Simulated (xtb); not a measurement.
xtb was given this input:
```
$ xtb mol.xyz --gfn 2 --gbsa acetonitrile --json

# file mol.xyz
9

O      1.41469782    -0.49779905    -1.06169565
S      0.80886675     0.30104012     0.16311669
O      1.27034678    -0.28302073     1.37173556
O      0.90598970     1.68891681    -0.07270317
C     -0.97345522    -0.20872619    -0.06496558
F     -1.73274043     0.25154402     0.91428660
F     -1.43423367     0.23041401    -1.22337302
F     -1.01685156    -1.53813106    -0.06070275
H      1.82502020    -1.32350365    -0.79066498
```

Problem. What does this run give for the dipole moment, partial charges in atom order, HOMO-LUMO gap, total energy?

Solution. 
```yaml
dipole_moment: 3.57 D
partial_charges_in_atom_order: O1 -0.53, S2 1.37, O3 -0.58, O4 -0.56, C5 0.38, F6 -0.17, F7 -0.17, F8 -0.17, H9 0.44
HOMO-LUMO gap: 7.60 eV
total_energy: -32.2898 Eh
```
